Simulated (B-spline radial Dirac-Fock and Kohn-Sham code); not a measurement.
## Energy-loss ionisation edge P2 (6p1/2) of Cm

System: neutral curium, configuration [Rn] 5f7 6d1 7s2. Calculated with a radial B-spline solver, using the first Born approximation with generalised oscillator strengths from a Dirac-Hartree-Slater potential (longitudinal and transverse terms; continuum final states only, so no white lines or fine structure). The edge is taken at 39.05 eV (orbital energy of the model).

Partial cross sections σ(β, Δ) in barn, integrated over a window Δ above the edge and up to the collection semi-angle β, for parallel illumination:

| E₀ (kV) | β (mrad) | Δ = 25 eV | Δ = 50 eV | Δ = 100 eV | Δ = 200 eV | Δ = 300 eV |
| --- | --- | --- | --- | --- | --- | --- |
| 60 | 5 | 111000 | 128000 | 134000 | 135000 | 135000 |
| 60 | 20 | 170000 | 207000 | 223000 | 227000 | 228000 |
| 60 | 50 | 179000 | 225000 | 255000 | 267000 | 270000 |
| 60 | 100 | 179000 | 226000 | 256000 | 271000 | 276000 |
| 80 | 5 | 97100 | 112000 | 118000 | 119000 | 120000 |
| 80 | 10 | 122000 | 144000 | 153000 | 155000 | 155000 |
| 100 | 5 | ? | ? | ? | ? | ? |
| 100 | 20 | 123000 | 151000 | 166000 | 169000 | 170000 |
| 100 | 50 | 125000 | 157000 | 178000 | 188000 | 190000 |
| 120 | 100 | 111000 | 140000 | 158000 | 167000 | 170000 |
| 300 | 5 | 60400 | 71400 | 75900 | 77000 | 77100 |
| 300 | 10 | 67900 | 83100 | 90300 | 92300 | 92500 |
| 300 | 20 | 69400 | 86500 | 97000 | 101000 | 102000 |
| 300 | 100 | 69400 | 86600 | 97500 | 103000 | 104000 |

**Question.** Give the row for 100 kV and 5 mrad.

**Answer.** 88000 b for 25 eV, 102000 b for 50 eV, 108000 b for 100 eV, 109000 b for 200 eV, 109000 b for 300 eV.
